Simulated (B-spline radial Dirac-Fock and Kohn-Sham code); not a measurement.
Subshell photoionisation cross sections of Ac⁷⁺ against photon energy

System: actinium as Ac⁷⁺, 1s2 2s2 2p6 3s2 3p6 3d10 4s2 4p6 4d10 4f14 5s2 5p6 5d10 6s2 6p2.

The run's input, task.json:

```json
{"items": [{
  "Z": 89,
  "q": 7,
  "cfg": [[1, 0, 2], [2, 0, 2], [2, 1, 6], [3, 0, 2], [3, 1, 6], [3, 2, 10], [4, 0, 2], [4, 1, 6], [4, 2, 10], [4, 3, 14], [5, 0, 2], [5, 1, 6], [5, 2, 10], [6, 0, 2], [6, 1, 2]],
  "A": 227,
  "rrms": 5.6697,
  "do": ["binding", "quiet", "photo"],
  "hv": [40.81, 104.0, 146.0, 510.0, 562.0, 1460.0, 2984.4, 4000, 5414.7, 6000, 6060.0, 30000, 49500.0, 82900.0, 100000, 150000]
}]}
```

Launch: `python xray_run.py task.json out`

The computed values come from a radial finite-basis atomic code: the independent-particle Dirac-Slater model, thresholds from Dirac-Fock. Values are in kb; a dash marks an energy below the computed threshold. Values for outer subshells far above threshold carry numerical ripple of a few per cent.

```tsv
hν (eV)	2p1/2	3d5/2	4d3/2	4f5/2	5d3/2
510	–	–	–	1780	81.6
562	–	–	–	1710	79.2
1460	–	–	151	248	29.0
2984.4	–	–	43.6	27.6	7.74
4000	–	186	22.8	10.1	4.04
5414.7	–	78.4	10.8	3.35	1.93
6000	–	57.8	8.22	2.28	1.48
6060	–	56.1	8.01	2.19	1.44
30000	3.47	0.248	0.0553	0.00271	0.0105
49500	0.888	0.0376	0.00929	0.000283	0.00178
82900	0.206	0.00513	0.00140	2.67e-05	0.000270
100000	0.120	0.00248	0.000697	1.15e-05	0.000135
150000	0.0371	0.000523	0.000156	1.89e-06	3.04e-05
```

At 150000 eV the multipoles beyond E1 give 41.2 % of 2p1/2, 66.7 % of 3d5/2, 64.1 % of 4d3/2, 81.5 % of 4f5/2, 64.0 % of 5d3/2.
